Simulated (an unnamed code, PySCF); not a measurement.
B(Me)2(OMe) (C3H9BO), SMILES COB(C)C. Atoms are numbered in the order given.

```xyz
14

B      0.2699     0.3777     0.1642
C      1.3773     1.4832     0.0049
H      2.2050     1.2970     0.7112
H      0.9714     2.4720     0.2805
H      1.7879     1.5405    -1.0132
C     -0.4744     0.1047     1.5328
H     -0.3301    -0.9403     1.8587
H     -1.5649     0.2366     1.4214
H     -0.1364     0.7617     2.3465
O     -0.0279    -0.3494    -0.9470
C     -0.9907    -1.3683    -0.9632
H     -1.0276    -1.7948    -1.9760
H     -0.7446    -2.1780    -0.2555
H     -1.9952    -0.9883    -0.7111
```

The structure is a stationary point at PBE0-D3(BJ)/def2-SVP. The values are those of a single conformer.

Two levels are set side by side: PBE-D3(BJ)/def2-SVP (unnamed code) and PBE0-D3(BJ)/def2-SVP (unnamed code). Each level has its own optimised geometry; the coordinates shown are those of the second. Frequencies come from the Hessian of PySCF at each geometry. Differences are taken from unrounded values.

```
quantity                            PBE0-D3(BJ)
----------------------------------  -----------
mean bond length (Å)                      1.218
bond B1–C2 (Å)                            1.573
bond B1–C6 (Å)                            1.582
bond B1–O10 (Å)                           1.361
bond O10–C11 (Å)                          1.402
bond C2–H3 (Å)                            1.104
bond C2–H4 (Å)                            1.104
bond C2–H5 (Å)                            1.099
bond C6–H7 (Å)                            1.104
bond C6–H8 (Å)                            1.104
bond C6–H9 (Å)                            1.099
bond C11–H12 (Å)                          1.100
bond C11–H13 (Å)                          1.103
bond C11–H14 (Å)                          1.103
highest harmonic wavenumber (cm⁻¹)         3170
mean harmonic wavenumber (cm⁻¹)            1465
zero-point energy (kcal/mol)              75.41
```

Question: What does PBE-D3(BJ) give, and how far is it from PBE0-D3(BJ)? (An estimate is asked for; the answer gives what the named calculation found.)

Answer: 
| quantity | PBE-D3(BJ) | PBE-D3(BJ) minus PBE0-D3(BJ) |
|---|---|---|
| mean bond length (Å) | 1.227 | 0.009 |
| bond B1–C2 (Å) | 1.579 | 0.006 |
| bond B1–C6 (Å) | 1.587 | 0.005 |
| bond B1–O10 (Å) | 1.372 | 0.012 |
| bond O10–C11 (Å) | 1.417 | 0.015 |
| bond C2–H3 (Å) | 1.112 | 0.008 |
| bond C2–H4 (Å) | 1.112 | 0.008 |
| bond C2–H5 (Å) | 1.107 | 0.008 |
| bond C6–H7 (Å) | 1.113 | 0.008 |
| bond C6–H8 (Å) | 1.113 | 0.008 |
| bond C6–H9 (Å) | 1.107 | 0.008 |
| bond C11–H12 (Å) | 1.108 | 0.009 |
| bond C11–H13 (Å) | 1.112 | 0.009 |
| bond C11–H14 (Å) | 1.112 | 0.009 |
| highest harmonic wavenumber (cm⁻¹) | 3080 | -90 |
| mean harmonic wavenumber (cm⁻¹) | 1419 | -46 |
| zero-point energy (kcal/mol) | 73.04 | -2.37 |

Exact exchange shortens and stiffens bonds; PBE has none. Differences between two approximate levels are no errors against the true value.
